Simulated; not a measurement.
Values are calculated unless marked as measured or tabulated.
Species: Gd I. Configuration: [Xe] 4f(up 5.5, down 1.5) 5d(up 0.5, down 0.5) 6s2 (fractional occupations, a model configuration).

Code: a radial shooting solver on a logarithmic mesh with Libxc functionals. Model: scalar-relativistic Kohn-Sham, PBE, spin-polarised, spherical densities, finite nucleus; Fermi nuclear charge, rms radius 5.1569 fm.

Energy parts (eV):
| part | energy |
|---|---|
| total | -306682.41 |
| kinetic | 329263.90 |
| electron-nucleus | -748068.93 |
| Hartree | 118888.24 |
| exchange-correlation | -6765.61 |

Orbitals (lengths in bohr, moments of r in powers of bohr; r(max) is where P^2 peaks):
| orbital | occ. | eigenvalue (eV) | r(max) |
|---|---|---|---|
| 1s up | 1 | -50094.91 | 0.01392 |
| 1s down | 1 | -50094.91 | 0.01392 |
| 2s up | 1 | -8271.398 | 0.07901 |
| 2s down | 1 | -8271.369 | 0.07901 |
| 2p up | 3 | -7361.282 | 0.06395 |
| 2p down | 3 | -7361.261 | 0.06395 |
| 3s up | 1 | -1834.176 | 0.2243 |
| 3s down | 1 | -1832.667 | 0.2242 |
| 3p up | 3 | -1552.150 | 0.2201 |
| 3p down | 3 | -1550.648 | 0.2200 |
| 3d up | 5 | -1179.522 | 0.1801 |
| 3d down | 5 | -1178.371 | 0.1800 |
| 4s up | 1 | -370.7849 | 0.5156 |
| 4s down | 1 | -367.2725 | 0.5155 |
| 4p up | 3 | -277.8042 | 0.5381 |
| 4p down | 3 | -274.3188 | 0.5380 |
| 4d up | 5 | -149.1265 | 0.5589 |
| 4d down | 5 | -145.6788 | 0.5587 |
| 4f up | 5.5 | -9.9797 | 0.5664 |
| 4f down | 1.5 | -6.9231 | 0.5681 |
| 5s up | 1 | -50.5124 | 1.193 |
| 5s down | 1 | -48.7466 | 1.201 |
| 5p up | 3 | -27.8408 | 1.349 |
| 5p down | 3 | -26.5658 | 1.363 |
| 5d up | 0.5 | -2.7137 | 1.932 |
| 5d down | 0.5 | -2.3473 | 1.993 |
| 6s up | 1 | -4.1857 | 3.367 |
| 6s down | 1 | -4.0665 | 3.426 |

The highest occupied level is 5d down at -2.347 eV. The electron density at the nucleus is 6.582e+05 e/bohr^3 (large components only).

Run time: the run behind this needed 0.29 s of wall time on one thread (processor not recorded).
